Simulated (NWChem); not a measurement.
```json
[
 {"": "A", "SMILES": "C1(=C)O[SiH](O1)O", "formula": "C2H4O3Si", "geometry optimised at": "PBE-D3(BJ)/def2-SVP"},
 {"": "B", "SMILES": "[OH][GeH2][OH]", "formula": "GeH4O2", "geometry optimised at": "B3LYP/6-31G* (spherical d)"},
 {"": "C", "SMILES": "O=CC1O[SiH2]O1", "formula": "C2H4O3Si", "geometry optimised at": "PBE0/def2-SVP"},
 {"": "D", "SMILES": "N[Si]N", "formula": "SiN2H4, singlet", "geometry optimised at": "PBE-D3(BJ)/def2-SVP"}
]
```

Question: Rank by dipole moment, lowest first, as NWChem gives it at LDA (Slater exchange, PW92)/6-31G*. Flexible species stand in one conformer each, which need not be the lowest.

Answer: B (0.23 D), A (1.55 D), D (2.64 D), C (3.14 D)
